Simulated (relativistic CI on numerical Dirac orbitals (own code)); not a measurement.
Method of calculation: Dirac-Coulomb-Breit CI, orbitals from a KLI potential per configuration, model QED, unscaled Slater integrals (own radial code, finite nucleus).

The strongest absorption lines from the ground level of an ion, among the configurations computed and to levels below about 33200 eV (vacuum wavelength in Å, gf): 0.4473 (0.22), 0.5607 (0.15), 0.5608 (0.17), 0.5676 (0.96), 0.6000 (0.11), 0.6024 (0.38), 2.2443 (0.3), 2.2448 (0.58).

Question: Which ion is it?
A. Cn¹⁰⁷⁺
B. Rf⁹⁹⁺
C. Cm⁹¹⁺
D. Cm⁸⁹⁺

Answer: C. Cm⁹¹⁺ has 5 electrons and the ground level 2s2 2p 2P°_1/2; the strongest line goes to 2s2 3d 2D_3/2. The pattern of lines fixes the number of electrons, and along that sequence the line energies rise steadily with the charge (about as its square where n changes within one kind of shell, about linearly where n is kept but much faster in heavy ions where fine structure, which grows about as Z⁴, sets the gap, and irregularly where shells cross), which fixes Z. Configurations outside the model, such as inner-shell arrays, can give stronger lines. At this charge energies of transitions that change n are usually good to better than 1 %, and those within a shell (Δn = 0) to a few per cent.

LS names give the leading component of a level, which can be under half, so a name can repeat, a term be missing and a line seem to break the LS rules.

The calculation behind this needed 0.95 s of wall time on one thread (processor not recorded).
